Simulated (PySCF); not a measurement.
Members of one series of related molecules.

All values: PBE0/pcSseg-1 (PySCF) at GFN2-xTB geometries, gas phase, one conformer each.

**Question.** Rank by the highest IAO charge on any atom, highest value first.
A. `N#C[Si@H](C=O)/C=C\N([SiH3])[SiH3]`
B. `C(=C/C(O)=O)/[Si@@H](C=O)C#N`
C. `N#C[Si@@H](C=O)/C=C/OC=O`

**Answer.** C (+0.870 e), B (+0.853 e), A (+0.830 e).

**Question.** Rank by LUMO energy, lowest first.
A. `N#C[Si@H](C=O)/C=C\N([SiH3])[SiH3]`
B. `C/C=C\[Si@@H](C#N)C=O`
C. `C#C/C=C\[Si@@H](C#N)C=O`
D. `N#C[Si@H](C=O)/C=C\C(=O)O`
E. `C([Si@@H](/C=C\C=O)C#N)=O`

**Answer.** E (-3.25 eV), D (-2.68 eV), C (-2.35 eV), B (-2.02 eV), A (-1.79 eV).

**Question.** Rank by HOMO energy, highest first.
A. `N#CC/C=C/[Si@@H](C#N)C=O`
B. `[Si@@H](C#N)(/C=C\CCC)C=O`
C. `N#C[Si@@H](C=O)/C=C\C=O`
D. `N([SiH3])([SiH3])/C=C\[Si@H](C#N)C=O`

**Answer.** D (-7.02 eV), C (-7.16 eV), B (-7.43 eV), A (-7.63 eV).

All values together:

```csv
SMILES,formula,μ (D),HOMO (eV),LUMO (eV),lowest IAO charge (e),highest IAO charge (e),lowest Hirshfeld charge (e),highest Hirshfeld charge (e)
N#C[Si@@H](C=O)/C=C/OC=O,C5H5NO3Si,3.90,-7.53,-2.27,-0.483 (C),+0.870 (Si),-0.229 (O),+0.409 (Si)
C#C/C=C\[Si@@H](C#N)C=O,C6H5NOSi,3.33,-7.28,-2.35,-0.425 (C),+0.852 (Si),-0.200 (O),+0.402 (Si)
C/C=C\[Si@@H](C#N)C=O,C5H7NOSi,3.31,-7.44,-2.02,-0.463 (C),+0.833 (Si),-0.196 (N),+0.393 (Si)
N#CC/C=C/[Si@@H](C#N)C=O,C6H6N2OSi,4.51,-7.63,-2.37,-0.438 (C),+0.862 (Si),-0.220 (N),+0.408 (Si)
N#C[Si@H](C=O)/C=C/C1CC1,C7H9NOSi,2.90,-7.19,-1.94,-0.468 (C),+0.854 (Si),-0.201 (O),+0.394 (Si)
N#C[Si@H](C=O)/C=C\N([SiH3])[SiH3],C4H10N2OSi3,5.46,-7.02,-1.79,-0.709 (N),+0.830 (Si),-0.228 (N),+0.378 (Si)
N#C[Si@H](C=O)/C=C\C(=O)O,C5H5NO3Si,3.30,-7.13,-2.68,-0.465 (O),+0.853 (Si),-0.216 (O),+0.372 (Si)
CCC/C=C\[Si@@H](C#N)C=O,C7H11NOSi,2.93,-7.43,-2.01,-0.462 (C),+0.833 (Si),-0.193 (O),+0.394 (Si)
N#C[Si@@H](C=O)/C=C\C=O,C5H5NO2Si,4.29,-7.16,-3.25,-0.382 (O),+0.849 (Si),-0.213 (O),+0.367 (Si)
```

Conformers: `[N:1]#[C:2][Si@@H:3]([CH:4]=[O:5])/[CH:6]=[CH:7]/[O:8][CH:9]=[O:10]` with C2–Si3–C4–O5 -135°, C2–Si3–C6–C7 5°, C6–C7–O8–C9 -178°, C7–O8–C9–O10 0°; `[CH:1]#[C:2]/[CH:3]=[CH:4]\[Si@@H:5]([C:6]#[N:7])[CH:8]=[O:9]` with C3–C4–Si5–C6 -46°, C4–Si5–C8–O9 116°; `[CH3:1]/[CH:2]=[CH:3]\[Si@@H:4]([C:5]#[N:6])[CH:7]=[O:8]` with C2–C3–Si4–C5 56°, C3–Si4–C7–O8 10°; `[N:1]#[C:2][CH2:3]/[CH:4]=[CH:5]/[Si@@H:6]([C:7]#[N:8])[CH:9]=[O:10]` with C2–C3–C4–C5 112°, C4–C5–Si6–C7 -2°, C5–Si6–C9–O10 111°; `[N:1]#[C:2][Si@H:3]([CH:4]=[O:5])/[CH:6]=[CH:7]/[CH:8]1[CH2:9][CH2:10]1` with C2–Si3–C4–O5 -162°, C2–Si3–C6–C7 -14°, C6–C7–C8–C9 147°; `[N:1]#[C:2][Si@H:3]([CH:4]=[O:5])/[CH:6]=[CH:7]\[N:8]([SiH3:9])[SiH3:10]` with C2–Si3–C4–O5 126°, C2–Si3–C6–C7 -90°; `[N:1]#[C:2][Si@H:3]([CH:4]=[O:5])/[CH:6]=[CH:7]\[C:8](=[O:9])[OH:10]` with C2–Si3–C4–O5 -156°, C2–Si3–C6–C7 69°, C6–C7–C8–O9 -2°, C7–C8–O10–H 180°; `[CH3:1][CH2:2][CH2:3]/[CH:4]=[CH:5]\[Si@@H:6]([C:7]#[N:8])[CH:9]=[O:10]` with C1–C2–C3–C4 64°, C2–C3–C4–C5 -126°, C4–C5–Si6–C7 53°, C5–Si6–C9–O10 13°; `[N:1]#[C:2][Si@@H:3]([CH:4]=[O:5])/[CH:6]=[CH:7]\[CH:8]=[O:9]` with C2–Si3–C4–O5 155°, C2–Si3–C6–C7 -70°, C6–C7–C8–O9 4°.

Cost: 9 timed runs behind this (PBE0/pcSseg-1 NMR shielding; inputs of 14 to 21 atoms) took 95 s to 3.5 min of wall time each (median 2 min), on one thread of Intel Xeon at 2.5 GHz. The hosts were shared with other jobs.
